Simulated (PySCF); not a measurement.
A mixed set of molecules.

All values: PBE0/pcSseg-1 (PySCF) at GFN2-xTB geometries, gas phase, one conformer each.

**Question.** Rank by the lowest IAO charge on any atom, lowest value first.
A. `C(PCSC)(C)C`
B. `N#C/C=C1/C=CC=C1F`
C. `C=C=C(C)C#C[SiH2]C`
D. `C=CCC1=CC=C[SiH2]1`
E. `C#C[Si@H]1[C@H](F)[C@@H]1N=C`

**Answer.** C (-0.715 e), A (-0.527 e), D (-0.440 e), E (-0.327 e), B (-0.240 e).

**Question.** Rank by LUMO energy, highest first.
A. `CSCPC(C)C`
B. `N#C/C=C1/C=CC=C1F`
C. `C#C[Si@H]1[C@H](F)[C@@H]1N=C`
D. `C=CCC1=CC=C[SiH2]1`
E. `C=C=C(C)C#C[SiH2]C`

**Answer.** A (0.62 eV), E (-0.73 eV), C (-1.15 eV), D (-1.45 eV), B (-3.30 eV).

**Question.** Rank by dipole moment, lowest first.
A. `[CH:1]#[C:2][Si@H:3]1[C@H:4]([F:5])[C@@H:6]1[N:7]=[CH2:8]` with C4–C6–N7–C8 -36°
B. `[CH2:1]=[CH:2][CH2:3][C:4]1=[CH:5][CH:6]=[CH:7][SiH2:8]1` with C1–C2–C3–C4 -115°, C2–C3–C4–C5 -107°
C. `[CH3:1][S:2][CH2:3][PH:4][CH:5]([CH3:6])[CH3:7]` with C1–S2–C3–P4 -171°, S2–C3–P4–C5 -49°, C3–P4–C5–C6 -75°
D. `N#C/C=C1/C=CC=C1F`
E. `C=C=C(C)C#C[SiH2]C`

**Answer.** B (0.27 D), E (0.95 D), C (1.29 D), A (2.26 D), D (4.65 D).

All values together:

```json
{"SMILES": "CSCPC(C)C", "formula": "C5H13PS", "μ (D)": "1.29", "HOMO (eV)": "-6.36", "LUMO (eV)": "0.62", "lowest IAO charge (e)": "-0.527 (C)", "highest IAO charge (e)": "+0.334 (P)", "lowest Hirshfeld charge (e)": "-0.124 (C)", "highest Hirshfeld charge (e)": "+0.111 (P)"}
{"SMILES": "C=CCC1=CC=C[SiH2]1", "formula": "C7H10Si", "μ (D)": "0.27", "HOMO (eV)": "-6.45", "LUMO (eV)": "-1.45", "lowest IAO charge (e)": "-0.440 (C)", "highest IAO charge (e)": "+0.731 (Si)", "lowest Hirshfeld charge (e)": "-0.152 (C)", "highest Hirshfeld charge (e)": "+0.327 (Si)"}
{"SMILES": "C=C=C(C)C#C[SiH2]C", "formula": "C7H10Si", "μ (D)": "0.95", "HOMO (eV)": "-6.79", "LUMO (eV)": "-0.73", "lowest IAO charge (e)": "-0.715 (C)", "highest IAO charge (e)": "+0.793 (Si)", "lowest Hirshfeld charge (e)": "-0.209 (C)", "highest Hirshfeld charge (e)": "+0.360 (Si)"}
{"SMILES": "C#C[Si@H]1[C@H](F)[C@@H]1N=C", "formula": "C5H6FNSi", "μ (D)": "2.26", "HOMO (eV)": "-6.43", "LUMO (eV)": "-1.15", "lowest IAO charge (e)": "-0.327 (C)", "highest IAO charge (e)": "+0.779 (Si)", "lowest Hirshfeld charge (e)": "-0.156 (C)", "highest Hirshfeld charge (e)": "+0.341 (Si)"}
{"SMILES": "N#C/C=C1/C=CC=C1F", "formula": "C7H4FN", "μ (D)": "4.65", "HOMO (eV)": "-6.92", "LUMO (eV)": "-3.30", "lowest IAO charge (e)": "-0.240 (F)", "highest IAO charge (e)": "+0.269 (C)", "lowest Hirshfeld charge (e)": "-0.193 (N)", "highest Hirshfeld charge (e)": "+0.080 (C/H)"}
```

Conformers: `[CH3:1][S:2][CH2:3][PH:4][CH:5]([CH3:6])[CH3:7]` with C1–S2–C3–P4 -171°, S2–C3–P4–C5 -49°, C3–P4–C5–C6 -75°; `[CH2:1]=[CH:2][CH2:3][C:4]1=[CH:5][CH:6]=[CH:7][SiH2:8]1` with C1–C2–C3–C4 -115°, C2–C3–C4–C5 -107°; `[CH:1]#[C:2][Si@H:3]1[C@H:4]([F:5])[C@@H:6]1[N:7]=[CH2:8]` with C4–C6–N7–C8 -36°.

Time and hardware: 5 timed runs behind this (PBE0/pcSseg-1 NMR shielding; inputs of 13 to 20 atoms) needed 28 s to 2.3 min of wall time each (median 45 s), on one thread of various Arm Neoverse and Intel Xeon processors (where recorded). Some hosts were shared with other jobs.
